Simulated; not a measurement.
Program: an electronic-structure code.

input.yaml

```yaml
crystal:
  periodic: [false, false, false]
  atoms:
    - { symbol: Al, position_ang: [0.022655, -0.214395, 0.43988] }
    - { symbol: O, position_ang: [-0.153845, -1.045339, 1.923651] }
    - { symbol: H, position_ang: [-0.964639, -1.540245, 2.095708] }
    - { symbol: F, position_ang: [1.51504, 0.472579, 0.16224] }
    - { symbol: H, position_ang: [-1.001585, -0.329506, -0.752373] }
    - { symbol: Si, position_ang: [0.109596, 3.01054, 0.962735] }
    - { symbol: H, position_ang: [1.289186, 2.914584, 1.8462] }
    - { symbol: H, position_ang: [0.473078, 3.229928, -0.453021] }
    - { symbol: H, position_ang: [-0.819459, 4.069576, 1.433083] }
    - { symbol: H, position_ang: [-0.672328, 1.728076, 1.055998] }
basis:
  gaussian: { orbitals: "6-31G*" }
hamiltonian:
  xc: b3lyp
  dispersion: d4
neb:
  order_check: false
  images: 7
  f_tol: 0.05
  max_iterations: 8
  final_atoms:
    - { symbol: Al, position_ang: [0.08854645, 0.46391132, -0.00306222] }
    - { symbol: O, position_ang: [-0.17010607, -0.31988487, 1.8530167] }
    - { symbol: H, position_ang: [-1.07388137, -0.64029429, 2.0114568] }
    - { symbol: F, position_ang: [1.5527774, -0.21905893, -0.43451937] }
    - { symbol: H, position_ang: [-1.22058412, -0.20599521, -0.62430208] }
    - { symbol: Si, position_ang: [0.13577303, 2.83328563, 0.66548133] }
    - { symbol: H, position_ang: [0.71006988, 2.96888943, 2.04991918] }
    - { symbol: H, position_ang: [0.92204173, 3.76904933, -0.18966561] }
    - { symbol: H, position_ang: [-1.2400918, 3.41163569, 0.77812889] }
    - { symbol: H, position_ang: [0.09315388, 0.2342599, 2.60764737] }
  initial_path:
    images:
      - { positions_ang: [[0.022655, -0.214395, 0.43988], [-0.153845, -1.045339, 1.923651], [-0.964639, -1.540245, 2.095708], [1.51504, 0.472579, 0.16224], [-1.001585, -0.329506, -0.752373], [0.109596, 3.01054, 0.962735], [1.289186, 2.914584, 1.8462], [0.473078, 3.229928, -0.453021], [-0.819459, 4.069576, 1.433083], [-0.672328, 1.728076, 1.055998]] }
      - { positions_ang: [[0.039443, -0.15269298, 0.32050781], [-0.12185191, -0.79444522, 1.96472669], [-0.95899463, -1.24626903, 2.16294063], [1.53532051, 0.38186587, -0.07824358], [-1.0551958, -0.24328672, -0.78700461], [0.1012487, 2.87996712, 0.94084584], [1.11115854, 2.81122851, 1.94629681], [0.58765079, 3.25349464, -0.33034352], [-0.93640288, 3.80460558, 1.28752196], [-0.50467732, 1.60133022, 1.28685297]] }
      - { positions_ang: [[0.05623101, -0.09099096, 0.20113562], [-0.08985883, -0.54355144, 2.00580237], [-0.95335027, -0.95229307, 2.23017326], [1.55560103, 0.29115275, -0.31872716], [-1.10880659, -0.15706744, -0.82163623], [0.09290141, 2.74939425, 0.91895669], [0.93313107, 2.70787302, 2.04639362], [0.70222358, 3.27706128, -0.20766604], [-1.05334675, 3.53963517, 1.14196092], [-0.33702664, 1.47458444, 1.51770794]] }
      - { positions_ang: [[0.07301901, -0.02928894, 0.08176343], [-0.05786574, -0.29265765, 2.04687806], [-0.9477059, -0.6583171, 2.29740589], [1.57588154, 0.20043962, -0.55921073], [-1.16241739, -0.07084816, -0.85626784], [0.08455411, 2.61882137, 0.89706753], [0.75510361, 2.60451753, 2.14649043], [0.81679637, 3.30062792, -0.08498856], [-1.17029063, 3.27466475, 0.99639989], [-0.16937596, 1.34783866, 1.74856291]] }
      - { positions_ang: [[0.08980701, 0.03241308, -0.03760876], [-0.02587266, -0.04176387, 2.08795375], [-0.94206154, -0.36434114, 2.36463852], [1.59616205, 0.10972649, -0.79969431], [-1.21602819, 0.01537112, -0.89089946], [0.07620681, 2.4882485, 0.87517837], [0.57707614, 2.50116204, 2.24658724], [0.93136916, 3.32419456, 0.03768893], [-1.28723451, 3.00969433, 0.85083885], [-0.00172528, 1.22109289, 1.97941788]] }
      - { positions_ang: [[0.08949187, 0.14028764, -0.02897213], [-0.06193101, -0.11129412, 2.02921949], [-0.9750165, -0.43332943, 2.27634309], [1.58531589, 0.02753013, -0.70840058], [-1.21716717, -0.03997046, -0.82425011], [0.09109837, 2.57450778, 0.82275411], [0.61032458, 2.61809389, 2.19742023], [0.9290373, 3.43540825, -0.01914971], [-1.27544883, 3.11017967, 0.83266136], [0.02199451, 0.97438464, 2.13647525]] }
      - { positions_ang: [[0.08917673, 0.2481622, -0.02033549], [-0.09798937, -0.18082437, 1.97048523], [-1.00797146, -0.50231772, 2.18804766], [1.57446973, -0.05466622, -0.61710684], [-1.21830616, -0.09531204, -0.75760077], [0.10598992, 2.66076706, 0.77032985], [0.64357301, 2.73502574, 2.14825321], [0.92670545, 3.54662195, -0.07598834], [-1.26366315, 3.21066501, 0.81448387], [0.0457143, 0.72767639, 2.29353263]] }
      - { positions_ang: [[0.08886159, 0.35603676, -0.01169885], [-0.13404772, -0.25035462, 1.91175096], [-1.04092642, -0.571306, 2.09975223], [1.56362356, -0.13686258, -0.52581311], [-1.21944514, -0.15065363, -0.69095142], [0.12088148, 2.74702634, 0.71790559], [0.67682144, 2.85195758, 2.09908619], [0.92437359, 3.65783564, -0.13282698], [-1.25187748, 3.31115035, 0.79630638], [0.06943409, 0.48096815, 2.45059]] }
      - { positions_ang: [[0.08854645, 0.46391132, -0.00306222], [-0.17010607, -0.31988487, 1.8530167], [-1.07388137, -0.64029429, 2.0114568], [1.5527774, -0.21905893, -0.43451937], [-1.22058412, -0.20599521, -0.62430208], [0.13577303, 2.83328563, 0.66548133], [0.71006988, 2.96888943, 2.04991918], [0.92204173, 3.76904933, -0.18966561], [-1.2400918, 3.41163569, 0.77812889], [0.09315388, 0.2342599, 2.60764737]] }
  spring: -5.0
```

Run as:

```bash
$ dft run input.yaml --threads 1 --pin off --max-ram 2048MiB --backend cpu --events-out ev --progress --plain --runs-dir out
```

Task: What happens when this is run?

Result: The input was rejected before any iteration.

```
Error: invalid value for `neb.spring`: must be finite and > 0; got -5 eV/Å²
```

The B3LYP-D4/6-31G* path search behind this (10 atoms in its input) lasted 0.03 s of wall time on one thread of Arm Neoverse V1. The host was shared, and the program was a development build.
